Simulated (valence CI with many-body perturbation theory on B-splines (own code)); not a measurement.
**E1 line list for Fl¹⁰¹⁺**

Computed by relativistic CI+MBPT: three valence electrons over a frozen Dirac-Fock core [Ne], radial functions for each j: 11 s, 11 p, 10 d, 8 f, 5 g, 2 h, with the one-electron correlation potential Σ1 (screened to all orders), the two-electron term Σ2, the three-electron term Σ3, Breit, model QED; selected single and double excitations, second order for the rest, scaled by the run's own slope (own B-spline code, finite nucleus).

No measured spectrum was set against this ion. As an estimate, large intervals hold to a few tenths of a per cent, small ones and those within an open d or f shell to about a per cent. The start configuration was taken from a lighter ion of the sequence.

Lines 1 to 50 of 568 in falling wavelength, among levels below 12554 eV, chosen from the strongest by gf and those to the six lowest levels. Wavelengths and rates use the calculated energies. Electric multipoles are in the length gauge with retardation, E1 and E2 with the static RPA response of the core. Weak lines are less certain than strong ones. Lines between different terms over intervals too small for the method are left out, as are lines whose strength nearly cancels. The highest levels of a list are the least certain.

Levels are named by their leading jj configuration (3d3/2^4 stands for four electrons in 3d with j = 3/2), which in mixed levels can hold well under half, so a name can repeat and another be missing. Letters in brackets count levels of one name in rising energy.

```tsv
λ vac (Å)	Upper	Lower	A (s⁻¹)	S (a.u.) with core polarisation	S without
66.25	(3s 3p1/2 4f7/2) J=5/2	(3s 3p1/2 4d5/2) J=3/2	4.75e+10	4.09e-02	4.09e-02
64.73	(3s^2 4f7/2) J=7/2	(3s^2 4d5/2) J=5/2	6.39e+10	6.85e-02	6.85e-02
64.45	(3s 3p1/2 4f7/2) J=9/2	(3s 3p1/2 4d5/2) J=7/2	7.91e+10	1.05e-01	1.05e-01
64.19	(3p1/2^2 4f7/2) J=7/2	(3p1/2^2 4d5/2) J=5/2	8.33e+10	8.70e-02	8.71e-02
63.94	(3s 3p1/2 4f7/2) J=7/2 [a]	(3s 3p1/2 4d5/2) J=5/2 [a]	7.64e+10	7.89e-02	7.89e-02
63.22	(3s 3p1/2 4f7/2) J=7/2 [b]	(3s 3p1/2 4d5/2) J=5/2 [b]	7.33e+10	7.32e-02	7.32e-02
46.03	(3s 3p1/2 3p3/2) J=3/2 [a]	(3s^2 3p3/2) J=3/2	3.72e+09	7.16e-04	7.25e-04
42.31	(3s 3p1/2 4f5/2) J=7/2	(3s^2 4f5/2) J=5/2	9.58e+10	2.87e-02	2.89e-02
41.35	(3s 3p1/2 4d5/2) J=7/2	(3s^2 4d5/2) J=5/2	1.24e+11	3.46e-02	3.48e-02
41.27	(3s 3p1/2 3d3/2) J=3/2 [a]	(3s 3p1/2 3p3/2) J=3/2 [b]	2.11e+09	2.93e-04	2.96e-04
41.05	(3s 3p1/2 3p3/2) J=5/2	(3s^2 3p3/2) J=3/2	3.78e+10	7.75e-03	7.84e-03
40.04	(3p1/2 3d5/2^2) J=9/2	(3s 3d5/2^2) J=7/2	6.44e+10	2.04e-02	2.06e-02
38.63	(3p1/2^2 4f5/2) J=5/2	(3p1/2^2 4d3/2) J=3/2	3.26e+11	5.57e-02	5.59e-02
37.93	(3s 3p1/2 3d3/2) J=3/2 [a]	(3s 3p1/2 3p3/2) J=5/2	5.39e+09	5.81e-04	5.88e-04
37.74	(3s 3p1/2 3p3/2) J=3/2 [b]	(3s^2 3p3/2) J=3/2	6.31e+10	6.69e-03	6.76e-03
37.59	(3s 3p1/2^2) J=1/2	(3s^2 3p1/2) J=1/2	9.92e+10	5.20e-03	5.26e-03
36.95	(3s 3p1/2 4f5/2) J=5/2 [a]	(3s 3p1/2 4d3/2) J=3/2 [a]	3.62e+11	5.40e-02	5.40e-02
36.81	(3p1/2^2 4d5/2) J=5/2	(3s 3p1/2 4d5/2) J=3/2	2.93e+11	4.33e-02	4.36e-02
36.75	(3s 3p1/2 3d3/2) J=5/2	(3s 3p1/2 3p3/2) J=3/2 [b]	2.67e+10	3.92e-03	3.97e-03
36.74	(3p1/2^2 3p3/2) J=3/2	(3s 3p1/2 3p3/2) J=3/2 [b]	8.99e+10	8.81e-03	8.91e-03
36.66	(3s 3p1/2 4f5/2) J=7/2	(3s 3p1/2 4d3/2) J=5/2	2.84e+11	5.52e-02	5.52e-02
36.55	(3s 3p1/2 4f5/2) J=5/2 [b]	(3s 3p1/2 4d3/2) J=3/2 [b]	3.15e+11	4.56e-02	4.57e-02
36.19	(3s^2 4f5/2) J=5/2	(3s^2 4d3/2) J=3/2	4.45e+11	6.25e-02	6.26e-02
36.13	(3p1/2 3d5/2^2) J=7/2	(3s 3d5/2^2) J=9/2	9.20e+10	1.71e-02	1.73e-02
36.12	(3p1/2^2 4f7/2) J=7/2	(3s 3p1/2 4f7/2) J=7/2 [b]	8.38e+10	1.56e-02	1.58e-02
35.87	(3p1/2 3d3/2 3d5/2) J=7/2 [b]	(3s 3d3/2 3d5/2) J=9/2	8.47e+10	1.54e-02	1.56e-02
35.81	(3p1/2^2 4d5/2) J=5/2	(3s 3p1/2 4d5/2) J=5/2 [b]	9.87e+10	1.34e-02	1.36e-02
35.73	(3p1/2^2 4f5/2) J=5/2	(3s 3p1/2 4f5/2) J=7/2	1.29e+11	1.75e-02	1.77e-02
35.65	(3p1/2^2 4d5/2) J=5/2	(3s 3p1/2 4d5/2) J=7/2	1.29e+11	1.73e-02	1.75e-02
35.57	(3p1/2^2 4f7/2) J=7/2	(3s 3p1/2 4f7/2) J=9/2	1.25e+11	2.22e-02	2.25e-02
34.92	(3s 3p1/2 3p3/2) J=1/2	(3s^2 3p3/2) J=3/2	7.06e+10	2.97e-03	3.00e-03
34.90	(3p1/2^2 4d3/2) J=3/2	(3s 3p1/2 4d3/2) J=1/2	3.20e+11	2.68e-02	2.69e-02
34.69	(3p1/2^2 4d3/2) J=3/2	(3s 3p1/2 4d3/2) J=3/2 [b]	2.04e+11	1.68e-02	1.69e-02
34.48	(3s 3p1/2 3d3/2) J=3/2 [a]	(3s 3p1/2 3p3/2) J=3/2 [a]	2.49e+10	2.01e-03	2.03e-03
34.34	(3p1/2 3p3/2 3d5/2) J=7/2 [a]	(3s 3p3/2 3d5/2) J=9/2	1.08e+11	1.73e-02	1.75e-02
34.24	(3p1/2^2 3d3/2) J=3/2	(3s 3p1/2 3d3/2) J=5/2	1.60e+11	1.27e-02	1.28e-02
34.24	(3p1/2 3p3/2 3d3/2) J=5/2 [b]	(3s 3p3/2 3d3/2) J=7/2	1.16e+11	1.38e-02	1.39e-02
34.07	(3s 3p1/2 3d3/2) J=5/2	(3s 3p1/2 3p3/2) J=5/2	2.26e+10	2.65e-03	2.67e-03
34.07	(3p1/2^2 3p3/2) J=3/2	(3s 3p1/2 3p3/2) J=5/2	1.37e+11	1.07e-02	1.08e-02
34.02	(3p1/2^2 3d5/2) J=5/2	(3s 3p1/2 3d5/2) J=7/2	1.47e+11	1.71e-02	1.73e-02
33.83	(3p1/2 3p3/2 3d5/2) J=9/2	(3s 3p3/2 3d5/2) J=9/2	7.57e+10	1.45e-02	1.46e-02
31.57	(3s 3p1/2 3d3/2) J=1/2	(3s 3p1/2 3p3/2) J=3/2 [b]	4.03e+09	1.25e-04	1.27e-04
31.26	(3p1/2^2 3p3/2) J=3/2	(3s 3p1/2 3p3/2) J=3/2 [a]	1.96e+10	1.18e-03	1.20e-03
31.18	(3s 3p1/2 4d5/2) J=5/2 [b]	(3s 3p1/2 4p3/2) J=3/2 [b]	8.45e+11	7.58e-02	7.59e-02
31.00	(3s 3p1/2 4d5/2) J=5/2 [a]	(3s 3p1/2 4p3/2) J=3/2 [a]	1.02e+12	8.97e-02	8.99e-02
30.78	(3s^2 4d5/2) J=5/2	(3s^2 4p3/2) J=3/2	1.12e+12	9.63e-02	9.65e-02
30.67	(3s 3p1/2 4d5/2) J=7/2	(3s 3p1/2 4p3/2) J=5/2	8.88e+11	1.01e-01	1.01e-01
30.63	(3s 3p1/2 4d5/2) J=3/2	(3s 3p1/2 4p3/2) J=1/2	8.94e+11	5.07e-02	5.09e-02
30.56	(3s 3p1/2 4d5/2) J=5/2 [b]	(3s 3p1/2 4p3/2) J=5/2	2.16e+11	1.83e-02	1.83e-02
30.46	(3s 3p1/2 4d5/2) J=3/2	(3s 3p1/2 4p3/2) J=3/2 [b]	3.71e+11	2.07e-02	2.08e-02
```

Timing: the calculation behind this took 77 s on one thread of Arm Neoverse V1. The host was shared with other jobs, which can slow a run.
